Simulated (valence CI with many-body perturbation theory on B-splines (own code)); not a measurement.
**E1 line list for Rf73+**

Method: valence CI with perturbative core correlation (CI+MBPT): three valence electrons over a frozen Dirac-Fock core [Ar] 3d10, radial functions for each j: 11 s, 11 p, 10 d, 8 f, 5 g, 2 h, with the one-electron correlation potential Σ1, the two-electron term Σ2, the three-electron term Σ3, Breit, model QED; selected CI, second order for the rest, scaled by the run's own slope (own B-spline code, finite nucleus).

The last digits are not significant, and no measured levels were compared; by estimate large intervals hold to a few tenths of a per cent, small ones and those within an open d or f shell to about a per cent.

Lines 151 to 200 of 579 in falling wavelength, among levels below 189.30 Ry, chosen from the strongest by gf and those to the six lowest levels. Wavelengths and rates use the calculated energies. Electric multipoles are in the length gauge with retardation, E1 and E2 with the static RPA response of the core. Weak lines are less certain than strong ones. Lines between different terms over intervals too small for the method are left out, as are lines whose strength nearly cancels. Where a level lies close to another of its J and parity, the split of strength between their lines is uncertain. The highest levels of a list are the least certain.

Levels are named by their leading jj configuration (3d3/2^4 stands for four electrons in 3d with j = 3/2), which in mixed levels can hold well under half, so a name can repeat and another be missing. Letters in brackets count levels of one name in rising energy.

| λ vac (Å) | Upper | Lower | A (s⁻¹) | S (a.u.) with core polarisation | S without |
| --- | --- | --- | --- | --- | --- |
| 32.63 | (4s 4p1/2 4d5/2) J=5/2 [a] | (4s 4p1/2 4p3/2) J=5/2 | 4.60e+10 | 4.73e-03 | 4.93e-03 |
| 32.62 | (4s 4d3/2 4d5/2) J=5/2 [b] | (4s 4p3/2 4d3/2) J=3/2 [b] | 2.56e+11 | 2.63e-02 | 2.74e-02 |
| 32.59 | (4p1/2 4p3/2 4d5/2) J=5/2 [a] | (4p1/2 4p3/2^2) J=5/2 | 7.28e+11 | 7.46e-02 | 7.76e-02 |
| 32.51 | (4s 4d5/2 4f5/2) J=11/2 | (4s 4d3/2 4d5/2) J=9/2 | 2.15e+12 | 4.38e-01 | 4.55e-01 |
| 32.51 | (4s 4d5/2 4f5/2) J=5/2 [b] | (4s 4p3/2 4f5/2) J=5/2 [b] | 3.96e+11 | 4.03e-02 | 4.20e-02 |
| 32.51 | (4p1/2 4d3/2 4d5/2) J=5/2 [a] | (4p1/2 4p3/2 4d3/2) J=3/2 [a] | 3.14e+11 | 3.19e-02 | 3.32e-02 |
| 32.50 | (4s 4d5/2 4f7/2) J=9/2 [a] | (4s 4p3/2 4f7/2) J=9/2 [a] | 7.68e+11 | 1.30e-01 | 1.36e-01 |
| 32.48 | (4s 4d3/2 4d5/2) J=1/2 | (4s 4p3/2 4d3/2) J=1/2 [b] | 1.15e+12 | 3.88e-02 | 4.04e-02 |
| 32.43 | (4s 4p1/2 4d5/2) J=3/2 | (4s 4p1/2 4p3/2) J=1/2 | 1.12e+12 | 7.54e-02 | 7.85e-02 |
| 32.43 | (4p1/2 4d3/2 4d5/2) J=7/2 [a] | (4p1/2 4p3/2 4d3/2) J=5/2 [a] | 3.91e+11 | 5.27e-02 | 5.48e-02 |
| 32.42 | (4s 4d5/2 4f7/2) J=5/2 [b] | (4s 4p3/2 4f7/2) J=5/2 [b] | 5.04e+11 | 5.09e-02 | 5.29e-02 |
| 32.41 | (4s 4d5/2 4f7/2) J=13/2 | (4s 4p3/2 4f7/2) J=11/2 | 1.38e+12 | 3.25e-01 | 3.38e-01 |
| 32.39 | (4s 4p1/2 4d5/2) J=5/2 [b] | (4s 4p1/2 4p3/2) J=3/2 [b] | 1.09e+12 | 1.10e-01 | 1.14e-01 |
| 32.29 | (4s 4d5/2 4f5/2) J=1/2 [b] | (4s 4p3/2 4f5/2) J=3/2 [b] | 1.62e+12 | 5.37e-02 | 5.59e-02 |
| 32.24 | (4s 4d5/2 4f5/2) J=3/2 [b] | (4s 4p3/2 4f5/2) J=5/2 [b] | 5.51e+11 | 3.65e-02 | 3.80e-02 |
| 32.23 | (4s 4d5/2^2) J=3/2 | (4s 4p3/2 4d5/2) J=1/2 | 9.21e+11 | 6.09e-02 | 6.34e-02 |
| 32.19 | (4s 4d5/2 4f7/2) J=7/2 [a] | (4s 4p3/2 4f7/2) J=5/2 [a] | 6.48e+11 | 8.53e-02 | 8.88e-02 |
| 32.19 | (4s 4p1/2 4d5/2) J=3/2 | (4s 4p1/2 4p3/2) J=3/2 [b] | 3.29e+11 | 2.17e-02 | 2.26e-02 |
| 32.18 | (4s 4d5/2 4f7/2) J=3/2 [a] | (4s 4p3/2 4f7/2) J=3/2 | 1.12e+12 | 7.36e-02 | 7.66e-02 |
| 32.18 | (4p1/2 4d3/2 4d5/2) J=5/2 [a] | (4p1/2 4p3/2 4d3/2) J=5/2 [a] | 6.24e+11 | 6.15e-02 | 6.40e-02 |
| 32.17 | (4s 4d3/2 4d5/2) J=5/2 [a] | (4s 4p3/2 4d3/2) J=5/2 [a] | 4.69e+11 | 4.62e-02 | 4.81e-02 |
| 32.17 | (4s 4d5/2 4f5/2) J=9/2 [a] | (4s 4p3/2 4f5/2) J=7/2 | 1.57e+12 | 2.57e-01 | 2.68e-01 |
| 32.17 | (4p1/2 4d3/2 4d5/2) J=3/2 [a] | (4p1/2 4p3/2 4d3/2) J=3/2 [a] | 5.05e+11 | 3.32e-02 | 3.45e-02 |
| 32.15 | (4s 4d5/2^2) J=1/2 | (4s 4p3/2 4d5/2) J=3/2 [b] | 1.78e+12 | 5.84e-02 | 6.09e-02 |
| 32.14 | (4s 4d3/2 4d5/2) J=3/2 [b] | (4s 4p3/2 4d3/2) J=3/2 [b] | 9.39e+11 | 6.15e-02 | 6.41e-02 |
| 32.12 | (4s 4d5/2^2) J=9/2 | (4s 4p3/2 4d5/2) J=7/2 [a] | 1.66e+12 | 2.72e-01 | 2.83e-01 |
| 32.12 | (4s 4d5/2 4f7/2) J=9/2 [a] | (4s 4p3/2 4f7/2) J=7/2 [a] | 2.53e+11 | 4.14e-02 | 4.30e-02 |
| 32.01 | (4p1/2^2 4d5/2) J=5/2 | (4p1/2^2 4p3/2) J=3/2 | 1.21e+12 | 1.17e-01 | 1.22e-01 |
| 32.01 | (4s 4d5/2 4f5/2) J=7/2 [a] | (4s 4p3/2 4f5/2) J=5/2 [a] | 1.51e+12 | 1.95e-01 | 2.03e-01 |
| 32.00 | (4p1/2 4d5/2^2) J=1/2 | (4p1/2 4p3/2 4d5/2) J=1/2 | 7.78e+11 | 2.52e-02 | 2.62e-02 |
| 31.98 | (4p1/2 4p3/2 4d5/2) J=3/2 [b] | (4p1/2 4p3/2^2) J=1/2 | 1.24e+12 | 8.02e-02 | 8.34e-02 |
| 31.97 | (4p1/2 4d5/2^2) J=1/2 | (4p1/2 4p3/2 4d5/2) J=3/2 [b] | 1.98e+12 | 6.39e-02 | 6.65e-02 |
| 31.95 | (4p1/2 4p3/2 4d5/2) J=1/2 | (4p1/2 4p3/2^2) J=1/2 | 1.57e+12 | 5.05e-02 | 5.26e-02 |
| 31.93 | (4s 4d5/2 4f7/2) J=5/2 [b] | (4s 4p3/2 4f7/2) J=7/2 [c] | 2.92e+11 | 2.81e-02 | 2.93e-02 |
| 31.93 | (4s 4d5/2 4f5/2) J=9/2 [a] | (4s 4d3/2 4d5/2) J=7/2 [b] | 3.04e+11 | 4.89e-02 | 5.08e-02 |
| 31.92 | (4p1/2 4d3/2 4d5/2) J=3/2 [b] | (4p1/2 4p3/2 4d3/2) J=3/2 [b] | 6.30e+11 | 4.04e-02 | 4.21e-02 |
| 31.91 | (4s 4p1/2 4f5/2) J=5/2 [b] | (4s 4p1/2 4d3/2) J=3/2 [b] | 7.06e+11 | 6.79e-02 | 7.06e-02 |
| 31.90 | (4s 4d5/2 4f7/2) J=5/2 [a] | (4s 4p3/2 4f7/2) J=5/2 [a] | 6.00e+11 | 5.76e-02 | 6.00e-02 |
| 31.90 | (4p1/2 4d3/2 4d5/2) J=1/2 | (4p1/2 4p3/2 4d3/2) J=1/2 [a] | 1.21e+12 | 3.86e-02 | 4.02e-02 |
| 31.88 | (4s 4p3/2 4d5/2) J=5/2 [a] | (4s 4p3/2^2) J=5/2 | 1.11e+12 | 1.06e-01 | 1.11e-01 |
| 31.88 | (4s 4d5/2 4f7/2) J=3/2 [b] | (4s 4p3/2 4f7/2) J=5/2 [b] | 1.21e+12 | 7.75e-02 | 8.07e-02 |
| 31.86 | (4s 4p3/2 4d5/2) J=1/2 | (4s 4p3/2^2) J=1/2 | 1.68e+12 | 5.36e-02 | 5.59e-02 |
| 31.77 | (4s 4d5/2 4f5/2) J=5/2 [a] | (4s 4p3/2 4f5/2) J=3/2 [a] | 9.11e+11 | 8.65e-02 | 9.00e-02 |
| 31.74 | (4s 4d5/2 4f7/2) J=9/2 [b] | (4s 4p3/2 4f7/2) J=9/2 [b] | 3.97e+11 | 6.26e-02 | 6.52e-02 |
| 31.68 | (4s 4d5/2 4f7/2) J=9/2 [b] | (4s 4p3/2 4f7/2) J=7/2 [c] | 4.28e+11 | 6.71e-02 | 7.00e-02 |
| 31.68 | (4s 4d5/2^2) J=5/2 | (4s 4p3/2 4d5/2) J=3/2 [a] | 4.21e+11 | 3.97e-02 | 4.13e-02 |
| 31.66 | (4s 4p1/2 4d5/2) J=7/2 | (4s 4p1/2 4p3/2) J=5/2 | 1.26e+12 | 1.58e-01 | 1.64e-01 |
| 31.64 | (4s 4d5/2 4f5/2) J=5/2 [b] | (4s 4d3/2 4d5/2) J=3/2 [b] | 3.79e+11 | 3.55e-02 | 3.70e-02 |
| 31.64 | (4s 4d5/2 4f5/2) J=3/2 [a] | (4s 4p3/2 4f5/2) J=1/2 | 5.08e+11 | 3.18e-02 | 3.31e-02 |
| 31.64 | (4s 4d5/2^2) J=1/2 | (4s 4p3/2 4d5/2) J=1/2 | 9.51e+11 | 2.97e-02 | 3.09e-02 |

Timing: the calculation behind this took 97 s of wall time on one thread of Arm Neoverse V2. The host was shared with other jobs.
